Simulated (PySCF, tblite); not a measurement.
Isomers of C6H11F3, one GFN2-xTB conformer each. Single-point energies are computed at PBE0/pcSseg-1 (PySCF, gas phase, no added dispersion term), electronic only.

**Question.** Rank them by PBE0/pcSseg-1 energy, lowest first (kcal/mol).
A. `[CH3:1][C@@H:2]([CH2:3][F:4])[CH2:5][C@@H:6]([F:7])[CH2:8][F:9]` with C1–C2–C3–F4 62°, C1–C2–C5–C6 63°, C2–C5–C6–F7 55°, C5–C6–C8–F9 -45°
B. `[CH3:1][C@@H:2]([CH2:3][CH2:4][F:5])[CH2:6][CH:7]([F:8])[F:9]` with C1–C2–C3–C4 67°, C2–C3–C4–F5 76°, C1–C2–C6–C7 176°, C2–C6–C7–F8 -51°
C. `[CH3:1][C@@H:2]([CH2:3][F:4])[C@:5]([CH3:6])([F:7])[CH2:8][F:9]` with C1–C2–C3–F4 -159°, C1–C2–C5–C6 58°, C2–C5–C8–F9 -166°

**Answer.** B (0.0), C (6.0), A (8.1).

As drawn, the lowest has two fluorines on one carbon, which the highest lacks. Neighbours under 2.5 kcal/mol apart (C[C@@H](CF)[C@](C)(F)CF and C[C@@H](CF)C[C@@H](F)CF) can change places with a better method, another conformer or zero-point energy. GFN2-xTB itself gives, in the same order: 0.0, 2.9, 5.1. Both levels put the same isomer lowest; measured from each level's own lowest isomer, the values differ by up to 3.1 kcal/mol (C[C@@H](CF)[C@](C)(F)CF: 2.9 against 6.0).

**Question.** Which frontier levels, dipoles and rotational constants go with these structures?

**Answer.** 
```
                 SMILES  HOMO (eV, PBE0/pcSseg-1)  LUMO (eV)  dipole (D)       A, B, C (MHz)
     C[C@@H](CCF)CC(F)F                     -9.02       1.15        3.58   1948, 1071, 865.2
C[C@@H](CF)[C@](C)(F)CF                     -8.94       1.16        2.81   1892, 1334, 953.3
C[C@@H](CF)C[C@@H](F)CF                     -8.98       1.28        1.68  2516, 818.8, 703.8
```

**Question.** What happens when harmonic zero-point energies from GFN2-xTB frequencies are added?

**Answer.** 
```csv
SMILES,ZPE (kcal/mol),electronic (kcal/mol),with ZPE (kcal/mol)
C[C@@H](CCF)CC(F)F,102.5,0.0,0.0
C[C@@H](CF)[C@](C)(F)CF,101.8,6.0,5.2
C[C@@H](CF)C[C@@H](F)CF,102.1,8.1,7.6
```

The zero-point energies span 0.7 kcal/mol. The order is unchanged.

Wall times with 20 atoms in the input: PBE0/pcSseg-1 NMR shielding in PySCF (3 runs), 65 to 80 s each. They ran on one thread of AMD EPYC or Arm Neoverse N1. The hosts were shared, so the times are rough.
